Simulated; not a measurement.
All-electron atom: the bohrium ion Bh4+ in [Xe] 4f14 5d10 5f14 6s1 6p6 6d3 7d1 (not the ground configuration).

All-electron calculation, scalar-relativistic Kohn-Sham, r2SCAN, spin-polarised, spherical densities, finite nucleus; open shells are filled with parallel spins first (spin-orbit coupling, left out, can overturn this in heavy ions); meta-GGA in the generalised Kohn-Sham scheme; Fermi nuclear charge, rms radius 5.97 fm (estimated from 0.836 A^(1/3) + 0.57 fm). Program: a radial shooting solver on a logarithmic mesh with Libxc functionals.

Energy parts (hartree):
total: -41477.1818
kinetic: 52904.6276
electron-nucleus: -108559.2776
Hartree: 14800.5483
exchange-correlation: -623.0801

Orbitals (lengths in bohr, moments of r in powers of bohr; <r^-3> diverges for s and p1/2):
orbital  occ.  eigenvalue (hartree)      <r^2>  <r^-3>      <r>
1s up       1             -6250.767  0.0001649       -  0.01069
1s down     1             -6250.762  0.0001649       -  0.01069
2s up       1             -1247.584   0.002411       -  0.04482
2s down     1             -1247.574   0.002411       -  0.04482
2p up       3             -967.2252   0.002397   93310  0.04411
2p down     3             -967.2166   0.002397   93310  0.04411
3s up       1             -331.9590    0.01558       -   0.1164
3s down     1             -331.9556    0.01558       -   0.1164
3p up       3             -256.4187    0.01807   24110   0.1246
3p down     3             -256.4151    0.01807   24110   0.1246
3d up       5             -205.8259    0.01534    2256   0.1146
3d down     5             -205.8192    0.01534    2256   0.1146
4s up       1             -93.89557    0.06988       -   0.2488
4s down     1             -93.88499    0.06988       -   0.2488
4p up       3             -69.34678    0.08609    6860   0.2754
4p down     3             -69.33710    0.08608    6859   0.2754
4d up       5             -49.98033    0.09296   601.7   0.2845
4d down     5             -49.96868    0.09294   601.8   0.2844
4f up       7             -31.33965    0.08551   140.3   0.2720
4f down     7             -31.32850    0.08549   140.3   0.2720
5s up       1             -24.55592     0.2774       -   0.4983
5s down     1             -24.53166     0.2775       -   0.4983
5p up       3             -16.56836     0.3648    1854   0.5703
5p down     3             -16.54771     0.3645    1853   0.5702
5d up       5              -9.67543     0.4772   141.5   0.6489
5d down     5              -9.65023     0.4753   141.8   0.6478
6s up       1              -5.59445      1.223       -    1.048
6s down     0              -5.49019      1.207       -    1.041
6p up       3              -3.54284      1.853   344.0    1.289
6p down     3              -3.40821      1.829   351.4    1.280
5f up       7              -3.31966     0.7890   21.89   0.8200
5f down     7              -3.27206     0.7721   22.24   0.8122
6d up       3              -1.84629      3.315   17.96    1.716
6d down     0              -1.69987      3.322   18.04    1.716
7s up       0              -1.68963      5.731       -    2.271
7s down     0              -1.55470      5.824       -    2.289
7p up       0              -1.19458      9.343   66.56    2.904
7d up       1              -0.78351      16.80   3.637    3.897
6f up       0              -0.75840      11.46   1.065    3.186

The highest occupied level is 7d up at -21.320 eV. The configuration is held as typed, so some empty levels lie below it. The electron density at the nucleus is 2.565e+07 e/bohr^3 (large components only). Summed over all electrons, <r^2> = 60.54 bohr^2, which gives a Langevin (diamagnetic) susceptibility term of -48 x 10^-6 cm^3/mol. The density falls to 0.001 e/bohr^3 at r = 4.63 bohr.

The calculation behind this needed 0.47 s of wall time on one thread (processor not recorded).
